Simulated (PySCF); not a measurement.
Caution: the restricted solution is unstable towards spin-unrestricted or complex orbitals, so a lower solution exists and this singlet may not be the ground state.  The multiplicity was assumed; other spin states weren't computed.

B3LYP has the VWN-RPA correlation part, as in Gaussian. Delta-SCF ions had no search for a lower state. 

**B2N2 cluster started as a rhombus (charge 0, multiplicity 1)**

Calculation: B3LYP-D3(BJ)/def2-SVP // PBE0-D3(BJ)/def2-SVP run with PySCF.

```
Quantity                                                      Result
--------------------------------------  ----------------------------
HOMO                                                        -6.31 eV
dipole moment                                                 0.00 D
LUMO                                                        -5.42 eV
HOMO–LUMO gap                                                0.89 eV
vertical ionisation energy (Delta-SCF)                       9.16 eV
total energy                                             -4324.59 eV
cost                                    very roughly 50 core-seconds
```

```xyz
4

B      0.7550     0.0063     0.0048
N     -0.0100     1.1812     0.0008
B     -0.7551    -0.0064    -0.0048
N      0.0100    -1.1813    -0.0008
```
